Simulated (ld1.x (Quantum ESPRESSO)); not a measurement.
# Building the TM potential for rhodium (Rh) (BLYP, fully relativistic).

```json
{"Element": "Rh", "Generator": "ld1.x (Quantum ESPRESSO) 7.5", "Type": "norm-conserving Troullier–Martins (Kleinman–Bylander form)", "Functional": "BLYP", "Relativity": "fully relativistic", "Frozen core": "[Ar] 3d10", "Valence charge": "17", "Reference configuration": "4s2 4p6 4d7 5s0 5p0 (charge +2)", "Partial waves": "4p (bound): rc 1.55 bohr; 4d (bound): rc 1.95 bohr; 4s (bound): rc 1.50 bohr", "Local potential": "the s channel", "Core correction": "Bessel-smoothed model core inside 1.30 bohr"}
```

Open shells are filled in proportion to 2j + 1 (rel_dist='average').

All-electron outer shells of the reference configuration (BLYP, scalar-relativistic, ld1.x):

| shell | level (eV) | outermost node (bohr) | outermost maximum (bohr) |
| --- | --- | --- | --- |
| 3d | -321.81 | – | 0.29 |
| 4s | -103.37 | 0.47 | 0.88 |
| 4p | -71.13 | 0.47 | 0.94 |
| 4d | -25.65 | 0.46 | 1.13 |
| 5s | -19.89 | 1.17 | 2.35 |
| 5p | -14.03 | 1.31 | 2.84 |

Calculated quality:

| Property | Result |
| --- | --- |
| Ghost test | no extra level below or beside the all-electron valence levels (p1/2, p3/2, d3/2, d5/2, s, f tested) (spherical-Bessel basis up to 400 Ry, 20 bohr box) |
| Largest excitation error | +2135 meV (all-electron minus pseudo) for 4s2 4p6 4d7 5s2 5p0, out of 7 test configurations |

Generation and tests took about 3.6 s on one core of a shared server CPU.
